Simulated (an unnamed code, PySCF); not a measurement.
propan-2-ylcyclopropane (C6H12), SMILES C1CC1C(C)C. Atoms are numbered in the order given.

```xyz
18

C     -1.6928    -1.1332     0.1539
C     -0.9127     0.1601    -0.1140
C     -0.8103     1.0049     1.1590
C      0.4271    -0.1715    -0.7657
C      1.6300     0.7333    -0.7265
C      1.6443    -0.5744     0.0282
H     -1.8110    -1.7287    -0.7656
H     -1.1621    -1.7600     0.8899
H     -2.6986    -0.9221     0.5514
H     -1.4847     0.7513    -0.8541
H     -0.2626     0.4746     1.9553
H     -0.3056     1.9665     0.9806
H     -1.8153     1.2284     1.5500
H      0.2992    -0.7184    -1.7074
H      1.5738     1.6543    -0.1406
H      2.2388     0.8210    -1.6307
H      1.5914    -0.5275     1.1195
H      2.2647    -1.3918    -0.3496
```

The structure is a stationary point at B3LYP-D3(BJ)/def2-SVP. One conformer was computed; it need not be the lowest.

Two levels are set side by side: PBE-D3(BJ)/def2-SVP (unnamed code) and B3LYP-D3(BJ)/def2-SVP (unnamed code). Each level has its own optimised geometry; the coordinates shown are those of the second. Frequencies come from the Hessian of PySCF at each geometry. Differences are taken from unrounded values.

```json
[
 {"quantity": "mean bond length (Å)", "B3LYP-D3(BJ)": "1.239", "PBE-D3(BJ)": "1.245", "PBE-D3(BJ) minus B3LYP-D3(BJ)": "0.006"},
 {"quantity": "bond C1–C2 (Å)", "B3LYP-D3(BJ)": "1.534", "PBE-D3(BJ)": "1.536", "PBE-D3(BJ) minus B3LYP-D3(BJ)": "0.002"},
 {"quantity": "bond C2–C3 (Å)", "B3LYP-D3(BJ)": "1.531", "PBE-D3(BJ)": "1.533", "PBE-D3(BJ) minus B3LYP-D3(BJ)": "0.002"},
 {"quantity": "bond C2–C4 (Å)", "B3LYP-D3(BJ)": "1.526", "PBE-D3(BJ)": "1.529", "PBE-D3(BJ) minus B3LYP-D3(BJ)": "0.003"},
 {"quantity": "bond C4–C5 (Å)", "B3LYP-D3(BJ)": "1.506", "PBE-D3(BJ)": "1.510", "PBE-D3(BJ) minus B3LYP-D3(BJ)": "0.004"},
 {"quantity": "bond C4–C6 (Å)", "B3LYP-D3(BJ)": "1.508", "PBE-D3(BJ)": "1.513", "PBE-D3(BJ) minus B3LYP-D3(BJ)": "0.005"},
 {"quantity": "bond C5–C6 (Å)", "B3LYP-D3(BJ)": "1.510", "PBE-D3(BJ)": "1.513", "PBE-D3(BJ) minus B3LYP-D3(BJ)": "0.003"},
 {"quantity": "bond C1–H7 (Å)", "B3LYP-D3(BJ)": "1.102", "PBE-D3(BJ)": "1.109", "PBE-D3(BJ) minus B3LYP-D3(BJ)": "0.007"},
 {"quantity": "bond C1–H8 (Å)", "B3LYP-D3(BJ)": "1.103", "PBE-D3(BJ)": "1.110", "PBE-D3(BJ) minus B3LYP-D3(BJ)": "0.008"},
 {"quantity": "bond C1–H9 (Å)", "B3LYP-D3(BJ)": "1.102", "PBE-D3(BJ)": "1.109", "PBE-D3(BJ) minus B3LYP-D3(BJ)": "0.007"},
 {"quantity": "bond C2–H10 (Å)", "B3LYP-D3(BJ)": "1.106", "PBE-D3(BJ)": "1.115", "PBE-D3(BJ) minus B3LYP-D3(BJ)": "0.008"},
 {"quantity": "bond C3–H11 (Å)", "B3LYP-D3(BJ)": "1.102", "PBE-D3(BJ)": "1.110", "PBE-D3(BJ) minus B3LYP-D3(BJ)": "0.008"},
 {"quantity": "bond C3–H12 (Å)", "B3LYP-D3(BJ)": "1.101", "PBE-D3(BJ)": "1.108", "PBE-D3(BJ) minus B3LYP-D3(BJ)": "0.008"},
 {"quantity": "bond C3–H13 (Å)", "B3LYP-D3(BJ)": "1.101", "PBE-D3(BJ)": "1.109", "PBE-D3(BJ) minus B3LYP-D3(BJ)": "0.007"},
 {"quantity": "bond C4–H14 (Å)", "B3LYP-D3(BJ)": "1.096", "PBE-D3(BJ)": "1.105", "PBE-D3(BJ) minus B3LYP-D3(BJ)": "0.008"},
 {"quantity": "bond C5–H15 (Å)", "B3LYP-D3(BJ)": "1.093", "PBE-D3(BJ)": "1.101", "PBE-D3(BJ) minus B3LYP-D3(BJ)": "0.008"},
 {"quantity": "bond C5–H16 (Å)", "B3LYP-D3(BJ)": "1.094", "PBE-D3(BJ)": "1.101", "PBE-D3(BJ) minus B3LYP-D3(BJ)": "0.008"},
 {"quantity": "highest harmonic wavenumber (cm⁻¹)", "B3LYP-D3(BJ)": "3217", "PBE-D3(BJ)": "3157", "PBE-D3(BJ) minus B3LYP-D3(BJ)": "-61"},
 {"quantity": "mean harmonic wavenumber (cm⁻¹)", "B3LYP-D3(BJ)": "1513", "PBE-D3(BJ)": "1474", "PBE-D3(BJ) minus B3LYP-D3(BJ)": "-39"},
 {"quantity": "zero-point energy (kcal/mol)", "B3LYP-D3(BJ)": "103.81", "PBE-D3(BJ)": "101.15", "PBE-D3(BJ) minus B3LYP-D3(BJ)": "-2.66"}
]
```

Exact exchange shortens and stiffens bonds; PBE has none. Differences between two approximate levels are no errors against the true value.
